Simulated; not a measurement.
All-electron atom: the sulfur ion S3+ in [Ne] 3s2 3p1.

Calculated with a radial shooting solver on a logarithmic mesh with Libxc functionals: scalar-relativistic Kohn-Sham, SCAN, spin-unpolarised, spherical densities, finite nucleus; meta-GGA in the generalised Kohn-Sham scheme; Fermi nuclear charge, rms radius 3.2611 fm.

Energy parts (eV):
total: -10795.387
kinetic: 10839.172
electron-nucleus: -25212.002
Hartree: 4245.315
exchange-correlation: -667.871

Orbitals (lengths in bohr, moments of r in powers of bohr; r(90%) holds 90 % of the orbital's charge):
1s: occ. 2; eigenvalue (eV) -2462.692; r(90%) 0.173
2s: occ. 2; eigenvalue (eV) -258.4358; r(90%) 0.745
2p: occ. 6; eigenvalue (eV) -201.2736; r(90%) 0.731
3s: occ. 2; eigenvalue (eV) -52.7648; r(90%) 2.26
3p: occ. 1; eigenvalue (eV) -40.1427; r(90%) 2.50

The highest occupied level is 3p at -40.143 eV. Summed over all electrons, <r^2> = 10.53 bohr^2, which gives a Langevin (diamagnetic) susceptibility term of -8.34 x 10^-6 cm^3/mol. The density falls to 0.001 e/bohr^3 at r = 3.10 bohr. The electron density at the nucleus is 2957 e/bohr^3 (large components only). For comparison, the ionisation energy in NIST's Atomic Spectra Database is 47.22 eV (semi-empirical). In exact Kohn-Sham theory the highest level is minus the ionisation energy, but local and semilocal functionals leave it too shallow, through self-interaction and a potential that decays too fast; potentials with the right tail come closer.

Beside tabulated values, note that spin-unpolarised runs miss the spin-polarisation part of the exchange energy of open shells.

Empty levels of this run are not shown, since the potential may be unsettled where no density lies.

Time and hardware: the calculation behind this needed 0.11 s of wall time on one thread (processor not recorded).
